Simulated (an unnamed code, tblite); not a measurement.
Cost and result up the ladder for trans-NiMe2(CO)2 (C₄H₆NiO₂) (13 atoms). The state is a singlet with charge 0. Geometry: PBE0-D4/def2-SVP.

```xyz
13

Ni   -0.002   -0.006   -0.001
C    -1.465   -1.341   -0.078
H    -2.072   -1.367    0.839
H    -0.990   -2.330   -0.200
H    -2.151   -1.189   -0.925
C     0.120   -0.225    1.751
O     0.201   -0.353    2.876
C     1.470    1.324    0.074
H     1.010    2.314    0.235
H     2.055    1.371   -0.857
H     2.175    1.140    0.898
C    -0.133    0.246   -1.747
O    -0.217    0.416   -2.866
```

The unnamed code on 4 threads of Arm Neoverse N1 on a shared host. Times are rough, summed over both states, and most runs start from the orbitals of an earlier one. PBE0-D4/def2-TZVP serves as the yardstick here, not as an exact answer. The other state is a triplet at its own geometry.

The xTB rows come from tblite. LC-ωPBE has ω = 0.4 bohr⁻¹. The name describes the singlet; other states may take another shape.

Run but left out: HF/STO-3G, PBE-QIDH/def2-TZVP (singlet: restricted singlet, unstable in another Hartree–Fock run and untested here); HF/def2-SVP, HF/def2-TZVP, MP2/def2-SVP, MP2/def2-TZVP, CCSD/def2-SVP, CCSD(T)/def2-SVP (singlet: restricted singlet, unstable towards broken spin symmetry).

xTB has no spin-polarisation term.

| level | functions | wall time |
| --- | --- | --- |
| GFN2-xTB | 39 | – |
| GFN1-xTB | 45 | – |
| PBE-D4/def2-TZVP | 267 | 17 s |
| LC-ωPBE/def2-TZVP | 267 | 29 s |
| PBE0-D4/def2-TZVP | 267 | 34 s |
| r2SCAN-D4/def2-TZVP (with forces) | 267 | 38 s |

Q: Estimate what each level gives for the triplet − singlet (eV).

A: 
```csv
level,triplet − singlet (eV),difference from PBE0-D4/def2-TZVP (eV)
GFN2-xTB,1.60,0.38
GFN1-xTB,1.67,0.45
PBE-D4/def2-TZVP,1.25,0.02
LC-ωPBE/def2-TZVP,1.36,0.14
PBE0-D4/def2-TZVP,1.22,0.00
r2SCAN-D4/def2-TZVP (with forces),1.14,-0.08
```
